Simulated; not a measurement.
Stretching the Al1–H2 bond in AlH5O (SMILES O.[AlH3]) (multiplicity 1 held, fragments rigid). Energies count from the point at 1.590 Å.
Geometry at that point (charge 0, multiplicity 1):
```xyz
7

Al    -0.698     0.356    -0.109
H     -0.936     0.859     1.380
H     -0.197     1.436    -1.171
H     -1.508    -0.891    -0.671
O      1.065    -0.612     0.225
H      1.761    -0.071     0.618
H      1.437    -1.063    -0.544
```

Active spaces are followed from a long bond inwards.

Cores are frozen in the correlated methods.

Run with an electronic-structure code (Gaussian basis) for Hartree–Fock, density functionals and correlated methods.

Question: What energy at R = 5.087 Å does FIC-MRCISD+Q on CASSCF(2,2)/cc-pV(T+d)Z give?

Answer: 3.93 eV

Question: What energy at R = 5.087 Å does FIC-MRCISD on CASSCF(2,2)/cc-pV(T+d)Z give?

Answer: 3.86 eV

The program is a code for electronic structure.
